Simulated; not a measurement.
Reaction (ligand exchange at the Al–C bond): `NCC[CH2][AlH2]` + `BS` → `B[S][AlH2]` + `CCCN`

Computed with an electronic-structure code on PBE0-D4/def2-TZVP structures; ΔE is electronic, products minus reactants. CBS: MP2 limit from def2 TZ/QZ plus the TZ coupled-cluster correction, frozen cores. This one scheme is used for every species. One conformer a species, not always the lowest.

| species | CCSD(T)/CBS(def2) energy (Eh) |
| --- | --- |
| `NCC[CH2][AlH2]` | -416.87105 |
| `BS` | -424.38198 |
| `B[S][AlH2]` | -667.02114 |
| `CCCN` | -174.27712 |

(1) Work out ΔE.

Largest T1 diagnostic among the species: 0.015.

## Answers

(1) ΔE = (-667.02114) + (-174.27712) − (-416.87105) − (-424.38198) = -0.04523 Eh = -1.23 eV.

In def2-TZVPP, CCSD(T) changes the Hartree–Fock value by +0.17 eV (the triples alone add +0.02 eV) and MP2 changes it by +0.13 eV. From PBE to PBE0 (25 % exact exchange), in def2-TZVPP and without D4, ΔE moves by −0.06 eV.

Wall-clock times of runs on species here: CCSD(T)/def2-TZVPP single point (4 runs), 1.5 s to 18 min each. They ran on 2 to 4 threads of various AMD EPYC and Arm Neoverse processors. Shared hosts; development build.
